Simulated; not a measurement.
Reaction (ligand exchange at the Si–C bond): `[SiH3]C1[SiH2][Te]1` + `C#CO` → `C#CO[SiH3]` + `C1[SiH2][Te]1`

Computed with an electronic-structure code on PBE0-D4/def2-TZVP structures; ΔE is electronic, products minus reactants. CBS: MP2 limit from def2 TZ/QZ plus the TZ coupled-cluster correction, frozen cores. This one scheme is used for every species. def2 core potentials past Kr. For Te outer-core shells are correlated without core-valence functions, which leaves a few kJ/mol of doubt a bond. One conformer a species, not always the lowest.

| species | HF/def2-TZVPP energy (Eh) |
| --- | --- |
| `[SiH3]C1[SiH2][Te]1` | -886.25839 |
| `C#CO` | -151.73467 |
| `C#CO[SiH3]` | -441.88365 |
| `C1[SiH2][Te]1` | -596.14566 |

(1) Work out ΔE.

Largest T1 diagnostic among the species: 0.013.

## Answers

(1) ΔE = (-441.88365) + (-596.14566) − (-886.25839) − (-151.73467) = -0.03625 Eh = -22.7 kcal/mol. CCSD(T)/CBS gives -16.6 kcal/mol.

The D4 term adds +2.1 kcal/mol with B3LYP and +1.1 kcal/mol with PBE0; it sums over pairs of atoms, weighted by their polarisabilities, and B3LYP, whose exchange is more repulsive, gets the larger term. In def2-TZVPP, CCSD(T) changes the Hartree–Fock value by +5.6 kcal/mol (the triples alone add +0.9 kcal/mol) and MP2 changes it by +5.9 kcal/mol.

B3LYP here is the variant with VWN-RPA as its local correlation; programs differ in this.

Wall times of runs on species here (5 to 10 atoms): PBE0-D4/def2-TZVPP single point (4 runs), 0.45 to 3.3 s each; PBE0-D4/def2-TZVP relaxation (4 runs), 3.5 to 27 s each; CCSD(T)/def2-TZVPP single point (4 runs), 2.7 s to 2.7 min each; PBE0-D4/def2-TZVP vibrational analysis (3 runs), 10 to 81 s each. They ran on 2 to 4 threads of Arm Neoverse V2. The hosts were shared with other jobs. The program was a development build.
